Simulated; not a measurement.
Reactions of C₃H₅F₃Si (`C=CC[Si](F)(F)F`).

Computed with an electronic-structure code on PBE0-D4/def2-TZVP structures; ΔE is electronic, products minus reactants. CCSD(T)/CBS is the MP2 limit (def2-TZVPP, def2-QZVPP) plus CCSD(T) − MP2 in def2-TZVPP, frozen cores. This one scheme is used for every species. Each species was taken in one conformer, which may not be the lowest.

Order these by ΔE at CCSD(T)/CBS, lowest first. (Estimate.)
A. `C=CC[Si](F)(F)F` + `CC(C)(C)N` → `CC(C)(C)N[Si](F)(F)F` + `C=CC`
B. `C=CC[Si](F)(F)F` + `CCCCCCCCC` → `C=CCCCCCCCCCC` + `F[SiH](F)F`
C. `C=CC[Si](F)(F)F` + CH₃SH → `C=CSC` + `C[Si](F)(F)F`
D. `C=CC[Si](F)(F)F` → `C=CCF` + `F[Si]F`
E. `C=CC[Si](F)(F)F` + H₂S → `F[Si](F)(F)CS` + `C=C`

A (-68.8 kJ/mol), C (-11.2 kJ/mol), E (+34.0 kJ/mol), B (+49.0 kJ/mol), D (+398.3 kJ/mol).

Largest T1 diagnostic: 0.015, for `F[Si]F`.

Wall times of runs on species here: CCSD(T)/def2-TZVPP single point (15 runs), 0.3 s to 16 min each. They ran on 2 to 11 threads of various AMD EPYC, Arm Neoverse and Intel Xeon processors (where recorded), plus one NVIDIA H100 GPU for 4 of the runs. Some shared hosts and GPUs; development build.
